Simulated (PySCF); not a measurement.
I3Pb, charge -1, singlet, at a GFN2-xTB geometry (such geometries of metal compounds can be far from the true shape) (core potentials on I, Pb).

PySCF was given this input:
```python
from pyscf import gto, scf, dft

mol = gto.M(
    atom='''
Pb   -0.008011   -0.009412    0.810548
I     0.428983   -2.525290   -0.443200
I     1.982873    1.637600   -0.379501
I    -2.399462    0.902252   -0.431354
''',
    basis='def2-svp',
    ecp={'I': 'def2-svp', 'Pb': 'def2-svp'},
    charge=-1,
    spin=0,
    verbose=4,
)

mf = dft.RKS(mol)
mf.xc = 'pbe0'
mf = mf.density_fit(auxbasis='def2-universal-jkfit')
mf.kernel()
```

Task: What does this run give for the Mulliken (on the basis functions themselves) charges in atom order, number of basis functions, HOMO energy, total energy?

Result: 
```
Property                                                                                             Value
------------------------------------------------------------------  --------------------------------------
Mulliken (on the basis functions themselves) charges in atom order  Pb1 0.42, I2 -0.47, I3 -0.47, I4 -0.47
number of basis functions                                                                              104
HOMO energy                                                                                       -2.57 eV
total energy                                                                               -1086.285948 Ha
```
